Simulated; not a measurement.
A set of 12 reactions (substitution), with CCSD(T)/CBS values in kJ/mol:

```csv
reaction,ΔE
`C=C(F)[SiH2]Cl` + H₂S → `C=C(S)[SiH2]Cl` + H–F,-47.6
`CC(F)=C=C[SiH3]` + HCl → `FC(Cl)=C=C[SiH3]` + CH₄,44.8
`FC[C@@H](F)[C@H](F)CF` + `NC=O` → `O=CNCF` + `FCC(F)CF`,12.7
`CC1=C(O)N1` + `O[Si](F)(F)F` → `CO[Si](F)(F)F` + `OC1=CN1`,80.8
`CC(N)BF` + H–F → `CC(N)F` + `BF`,35.5
`FC[C@@H](F)[C@H](F)CF` + HI → `FCC(F)I` + `FCCF`,21.0
`CCN([SiH3])P` + `N=C=CO` → `CCN=C=CO` + `[SiH3]NP`,-15.2
`N[Si](N)(F)CF` + `[SiH3][SeH]` → `FC[Se][SiH3]` + `N[SiH](N)F`,30.1
`FC1([SeH])C=N1` + H₂S → `FC1(S)C=N1` + H₂Se,-1.5
`CC(Cl)C=N` + `[OH][GaH2]` → `C[O][GaH2]` + `N=CCCl`,73.6
`SC[TeH]` + HCl → `ClC[TeH]` + H₂S,22.0
`F[CH]([AlH2])[SiH2][SiH3]` + H–F → `F[CH](F)[AlH2]` + `[SiH3][SiH3]`,53.8
```

Calculated with an electronic-structure code (gas phase, PBE0-D4/def2-TZVP geometries, no zero-point term in ΔE). CBS: MP2 limit from def2 TZ/QZ plus the TZ coupled-cluster correction, frozen cores. This one scheme is used for every species. DFT in def2-TZVPP. B3LYP here is the variant with VWN-RPA as its local correlation; programs differ in this. def2 core potentials past Kr. For Ga, I, Se, Te outer-core shells are correlated without core-valence functions, which leaves a few kJ/mol of doubt a bond. Scalar relativity is left out up to krypton. One conformer a species, not always the lowest. Close contacts that the SMILES don't draw, and that count in the energies: Al···F 1.96 Å in `F[CH](F)[AlH2]`.

Give the mean, mean absolute and largest difference (level minus CCSD(T)/CBS, kJ/mol) for: PBE-D4, r2SCAN-D4, ωB97X-V, B2PLYP, PBE, r2SCAN, B3LYP, MP2/def2-TZVPP, CCSD/def2-TZVPP, MP2/def2-QZVPP, SCS-MP2/def2-QZVPP, HF/CBS(def2), MP2/CBS(def2), CCSD/CBS(def2). (Best estimate.)

Computed: 
```json
{"level": "PBE-D4", "mean": "-3.7", "mean absolute": "5.4", "largest": "-13.2"}
{"level": "r2SCAN-D4", "mean": "-3.0", "mean absolute": "5.6", "largest": "-18.5"}
{"level": "ωB97X-V", "mean": "-2.0", "mean absolute": "7.1", "largest": "18.7"}
{"level": "B2PLYP", "mean": "-4.1", "mean absolute": "6.3", "largest": "-16.8"}
{"level": "PBE", "mean": "-5.4", "mean absolute": "8.3", "largest": "-17.3"}
{"level": "r2SCAN", "mean": "-3.6", "mean absolute": "6.2", "largest": "-21.0"}
{"level": "B3LYP", "mean": "-6.1", "mean absolute": "10.4", "largest": "25.6"}
{"level": "MP2/def2-TZVPP", "mean": "0.2", "mean absolute": "3.6", "largest": "-10.9"}
{"level": "CCSD/def2-TZVPP", "mean": "0.4", "mean absolute": "4.2", "largest": "10.6"}
{"level": "MP2/def2-QZVPP", "mean": "0.3", "mean absolute": "4.9", "largest": "-14.2"}
{"level": "SCS-MP2/def2-QZVPP", "mean": "-1.8", "mean absolute": "2.4", "largest": "-4.1"}
{"level": "HF/CBS(def2)", "mean": "-4.5", "mean absolute": "14.1", "largest": "33.8"}
{"level": "MP2/CBS(def2)", "mean": "0.4", "mean absolute": "5.8", "largest": "-16.8"}
{"level": "CCSD/CBS(def2)", "mean": "0.6", "mean absolute": "1.6", "largest": "4.7"}
```

The largest T1 diagnostic in the set is 0.016, for `NC=O` (customary mark 0.02).

CCSD(T)/CBS is a level of theory with its own doubt, and the functionals carry their triple-zeta basis error, so these figures describe this set and don't rank the functionals.

Wall times of runs on species here (2 to 15 atoms): PBE-D4/def2-TZVPP single point (42 runs), 0.2 to 16 s each on 2 to 4 threads, plus one NVIDIA H100 GPU for 2 of the runs; r2SCAN-D4/def2-TZVPP single point (42 runs), 0.45 to 18 s each on 2 to 4 threads, plus one NVIDIA H100 GPU for 2 of the runs; CCSD(T)/def2-QZVPP single point (8 runs), 0.75 to 8 s each on 2 threads, plus one NVIDIA H100 GPU for one of the runs; MP2/def2-QZVPP single point (33 runs), 6 to 75 s each on 2 to 4 threads, plus one NVIDIA H100 GPU for 2 of the runs; PBE0-D4/def2-TZVP relaxation (42 runs), 0.6 s to 2.9 min each on 2 to 4 threads, plus one NVIDIA H100 GPU for 2 of the runs; PBE0-D4/def2-TZVP vibrational analysis (31 runs), 1.2 s to 5.9 min each on 2 to 4 threads. They ran on various AMD EPYC, Arm Neoverse and Intel Xeon processors (where recorded). Some hosts and some GPUs were shared with other jobs. The program was a development build.
